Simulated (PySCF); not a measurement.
## Structure elucidation problem

An unknown has the formula C₇H₁₁ClSi. Its calculated NMR data are:

1H NMR (400 MHz, computed): δ 6.37 (m, 1H), 6.28 (m, 1H), 6.10 (m, 1H), 5.35 (m, 1H), 5.32 (m, 1H), 5.18 (m, 1H), 2.48 (m, 1H), 2.41 (m, 1H), 1.87 (m, 1H), 1.24 (m, 1H), 0.80 (m, 1H).

13C{1H} NMR (computed): δ 147.0 (CH), 139.5 (CH), 138.7 (CH), 119.7 (CH2), 37.9 (CH), 24.7 (CH2), 16.9 (CH2).

Theory: NMR shieldings at PBE0/pcSseg-1/GIAO, structure optimised with GFN2-xTB, in PySCF 2.14.0 with density-fitted response routines (no solvent model, no relativistic terms, one computed conformer).

References, each an isolated molecule treated in the same way: 1H and 13C against TMS.

Q: Which of these isomers gave the spectra?
A. C=C[C@@H]1C=CCC[Si@@H]1Cl
B. C=C1C[C@@H]1C1(Cl)C[SiH2]C1
C. CCCC1=CC=C(Cl)[SiH2]1
D. C=C[SiH2][C@@](C)(Cl)C#CC

A: A. 

- The formula gives 3 degrees of unsaturation (1 ring in the answer).
- 7 carbon signals for 7 carbons: no two carbons are equivalent.
- Carbon types of the structure: 4 × CH, 3 × CH2, leaving 1 H on heteroatoms.
- δC 147.0, 139.5, 138.7: alkene CH; as expected for a trigonal carbon in a double bond.
- δC 119.7: terminal =CH2 carbon; the olefinic region.
- δC 24.7: allylic sp3 CH2; a saturated carbon with 2 carbon neighbours and no heteroatom attached.
- δH 6.37, 6.28, 6.10: hydrogen on an alkene CH; olefinic region.
- δH 5.35, 5.32: hydrogen on a terminal =CH2 carbon; olefinic region.

The others: C=C[SiH2][C@@](C)(Cl)C#CC would give 7 signals for carbon-bound and other non-exchanging H, not 11; CCCC1=CC=C(Cl)[SiH2]1 would give 6 signals for carbon-bound and other non-exchanging H, not 11; C=C1C[C@@H]1C1(Cl)C[SiH2]C1 has carbons computed at 140.8, 113.6, 74.5, 33.2, 31.8, 24.0, 10.3, with a different DEPT pattern.

Shifts are as computed. Against solution values, carbons near 30 ppm lie about +3 ppm off and those near 130 ppm about +5 ppm. Of 1309 compounds with measured shifts, 239 miss one by over three times the rms of a fit or turn the order of signals round; such compounds aren't used in these exercises. No couplings were computed; multiplicities are counted from neighbouring protons, with m where these are inequivalent, close in shift, in a saturated or five-membered ring or joined by F or P, and br s for small geminal =CH2 splittings.

Time and hardware: 4 timed runs behind this (PBE0/pcSseg-1 NMR shielding; inputs of 20 atoms) took 47 s to 2.4 min of wall time each, on one thread of various Arm Neoverse and Intel Xeon processors. The hosts were shared, so the times are rough.
